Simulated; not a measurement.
Molecule: CF2, net charge 0, triplet state. 
Geometry from a B3LYP-D3(BJ)/def2-TZVP optimisation:
```xyz
3

F     -1.1297    -0.2200     0.0141
C     -0.0234     0.4961     0.0204
F      1.1453    -0.1107    -0.0277
```
Charge 0, spin multiplicity 3.

Wanted: vertical ionisation energy (to the doublet state of charge +1; each state is the SCF solution reached for its spin), in eV. Correlated levels leave the core frozen; radicals and triplets are spin-unrestricted; no spin-orbit term is included. No relativistic terms. Basis-set limits of correlation are two-point, X^-3; Hartree-Fock from the larger set. The bracket is a focal-point correction in the basis named.

```csv
level,program,vertical ionisation energy (eV)
HF/aug-cc-pVQZ,unnamed code,9.79
PBE0/def2-TZVPD,unnamed code,9.65
BHLYP/def2-TZVPD,unnamed code,9.84
CAM-B3LYP/def2-TZVPD,unnamed code,9.73
```

Problem. What does RI-MP2/CBS(aug-cc-pVTZ,aug-cc-pVQZ)+[CCSD(T)-MP2]/aug-cc-pVTZ give?

Solution. 9.54 eV, so CAM-B3LYP/def2-TZVPD differs from it by 0.19 eV.
